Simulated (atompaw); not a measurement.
bromine (Br) PAW (atompaw): all-electron and pseudo phase curves

- Element: bromine
- Generator: atompaw 4.2.0.5
- Type: PAW
- Functional: PBE
- Relativity: scalar-relativistic
- Frozen core: [Ne]
- Valence charge: 25
- Reference configuration: 3s2 3p6 3d10 4s1.75 4p5.25
- Partial waves: 3s (bound): rc 0.70 bohr; 4s (bound): rc 1.10 bohr; 3p (bound): rc 0.60 bohr; 4p (bound): rc 0.90 bohr; 3d (bound): rc 1.10 bohr; 3d channel at -3.65 Ry: rc 1.10 bohr
- Local potential: bessel scheme, radius 0.85 bohr
- Core correction: smooth core density matched at 0.60 bohr
- Augmentation charge: sinc compensation charge, radius 1.05 bohr; PAW radius 1.10 bohr; waves and projectors: custom polynom vanderbiltortho

The phase is arctan(r·u′/u) with u = r·R(r), unwrapped; energies in Ry, scanned from -20 to 5 Ry. A pole is an energy at which the radial function vanishes at the test radius. The pseudo phase is shifted by a multiple of π to meet the all-electron one at the reference energy, and phase errors are pseudo minus all-electron; the curves can meet again beyond the range given. Levels narrower than the energy grid can be missing from the lists of poles.

| channel | radius (bohr) | reference energy (Ry) | poles, all-electron | poles, pseudo | unbroken range about the reference energy with phases within 0.05 rad | phase error 1 Ry above the reference energy (rad) |
| --- | --- | --- | --- | --- | --- | --- |
| s | 1.11 | -1.49 | -16.79 | -16.79 | the whole range | +0.000 |
| p | 1.11 | -0.59 | -11.85 | -11.85 | the whole range | +0.000 |
| d | 1.11 | -4.93 | -3.70 | -3.70 | the whole range | -0.000 |

Phases in the p channel:

```tsv
E (Ry)	all-electron	pseudo
-20.00	1.312	1.312
-19.52	1.305	1.305
-19.04	1.296	1.296
-18.56	1.287	1.287
-18.08	1.276	1.276
-17.60	1.263	1.263
-17.12	1.246	1.246
-16.64	1.226	1.226
-16.16	1.200	1.200
-15.68	1.163	1.163
-15.20	1.109	1.109
-14.72	1.017	1.017
-14.24	0.832	0.832
-13.76	0.335	0.336
-13.28	-0.707	-0.707
-12.80	-1.268	-1.268
-12.32	-1.472	-1.472
-11.84	-1.572	-1.572
-11.36	-1.631	-1.631
-10.88	-1.670	-1.670
-10.40	-1.700	-1.700
-9.92	-1.723	-1.723
-9.44	-1.743	-1.743
-8.96	-1.760	-1.760
-8.48	-1.775	-1.775
-8.00	-1.790	-1.790
-7.52	-1.803	-1.803
-7.04	-1.817	-1.817
-6.56	-1.830	-1.830
-6.08	-1.843	-1.843
-5.60	-1.857	-1.857
-5.12	-1.871	-1.871
-4.64	-1.885	-1.885
-4.16	-1.901	-1.901
-3.68	-1.917	-1.917
-3.20	-1.935	-1.935
-2.72	-1.954	-1.954
-2.24	-1.975	-1.975
-1.76	-1.998	-1.998
-1.28	-2.024	-2.024
-0.80	-2.053	-2.053
-0.32	-2.086	-2.086
0.16	-2.124	-2.124
0.64	-2.167	-2.167
1.12	-2.217	-2.217
1.60	-2.277	-2.277
2.08	-2.348	-2.347
2.56	-2.432	-2.432
3.04	-2.533	-2.533
3.52	-2.655	-2.654
4.00	-2.798	-2.798
4.48	-2.963	-2.963
4.96	-3.145	-3.144
```

The atompaw run behind this needed 15 s of wall time on one thread (processor not recorded).
